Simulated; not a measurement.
Consider the β-hydride elimination: `CBN(C)C` → `BC` + `C=NC`.

Computed with an electronic-structure code on PBE0-D4/def2-TZVP structures; ΔE is electronic, products minus reactants. CCSD(T)/CBS is the MP2 limit (def2-TZVPP, def2-QZVPP) plus CCSD(T) − MP2 in def2-TZVPP, frozen cores. This one scheme is used for every species. DFT in def2-TZVPP. One conformer a species, not always the lowest.

```json
{"level": "revPBE-D4", "ΔE (kJ/mol)": "262.6"}
{"level": "ωB97M-V", "ΔE (kJ/mol)": "267.1"}
{"level": "B2PLYP", "ΔE (kJ/mol)": "253.1"}
{"level": "PBE0", "ΔE (kJ/mol)": "270.9"}
{"level": "r2SCANh", "ΔE (kJ/mol)": "271.2"}
{"level": "BHLYP", "ΔE (kJ/mol)": "254.7"}
{"level": "HF/def2-SVP", "ΔE (kJ/mol)": "242.1"}
{"level": "CCSD/def2-TZVPP", "ΔE (kJ/mol)": "259.4"}
```

Problem. What does CCSD(T)/CBS give? (An estimate is asked.)

Solution. The calculation gave: +265.4 kJ/mol. The listed levels differ from it by -2.8, 1.7, -12.3, 5.5, 5.8, -10.7, -23.3, -6.0 kJ/mol.

Largest T1 diagnostic among the species: 0.012.

The D4 term adds +16.4 kJ/mol with B3LYP and +9.2 kJ/mol with PBE0; it sums over pairs of atoms, weighted by their polarisabilities, and B3LYP, whose exchange is more repulsive, gets the larger term. At CCSD(T), def2-SVP lies +5.6 kJ/mol from the extrapolated value and def2-TZVPP −3.3 kJ/mol.

B3LYP here is the variant with VWN-RPA as its local correlation; programs differ in this.

CCSD(T)/CBS has its own doubt, a few kJ/mol and more with outer-core shells, so smaller differences from it don't rank the levels.

Wall times of runs on species here (7 to 15 atoms): revPBE-D4/def2-TZVPP single point (3 runs), 1.2 to 4.3 s each on 2 threads; PBE0-D4/def2-TZVP vibrational analysis (3 runs), 38 s to 2.1 min each on 2 threads, plus one NVIDIA H100 GPU for one of the runs. The processor wasn't recorded. Some GPUs were shared, and the program was a development build.
